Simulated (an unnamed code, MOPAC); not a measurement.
System: C2BCl2 (charge 0, doublet). SMILES: [C]#CB(Cl)Cl

Atoms: C1, C2, B3, Cl4, Cl5. Bonds: C1-C2, C2-B3, B3-Cl4, B3-Cl5.

Bond lengths (Å) and angles (degrees) optimised at AM1 with MOPAC; PM6 with MOPAC; MNDO with MOPAC; PBE/6-31G* with the unnamed code; B3LYP/LANL2DZ with the unnamed code; MP2/6-31G* with the unnamed code, each started from the B3LYP-D3(BJ)/def2-TZVP structure (unnamed code) of the last column. A row stands for all coordinates that are equal there; 7 of 8 kinds are shown. 6-31G* holds six Cartesian d functions. No wavenumbers were computed at MNDO, PBE/6-31G*, B3LYP/LANL2DZ, MP2/6-31G*, so these may be saddle points.

```
coordinate    AM1    PM6   MNDO  PBE/6-31G*  B3LYP/LANL2DZ  MP2/6-31G*  B3LYP-D3(BJ)/def2-TZVP
----------  -----  -----  -----  ----------  -------------  ----------  ----------------------
C1-C2       1.195  1.197  1.206       1.261          1.238       1.188                   1.249
C2-B3       1.501  1.501  1.459       1.509          1.504       1.521                   1.503
B3-Cl4      1.700  1.733  1.769       1.754          1.798       1.737                   1.742
B3-Cl5      1.700  1.733  1.769       1.764          1.798       1.737                   1.750
C1-C2-B3    180.0  180.0  180.0       161.7          180.0       180.0                   163.0
C2-B3-Cl4   119.1  120.5  120.9       122.4          120.4       119.8                   121.4
C2-B3-Cl5   119.0  120.5  120.9       117.0          120.4       119.8                   117.3
```

Mean signed difference of all 4 bond lengths from B3LYP-D3(BJ)/def2-TZVP: AM1 -0.037 Å, PM6 -0.020 Å, MNDO -0.010 Å, PBE/6-31G* 0.011 Å, B3LYP/LANL2DZ 0.023 Å, MP2/6-31G* -0.016 Å.
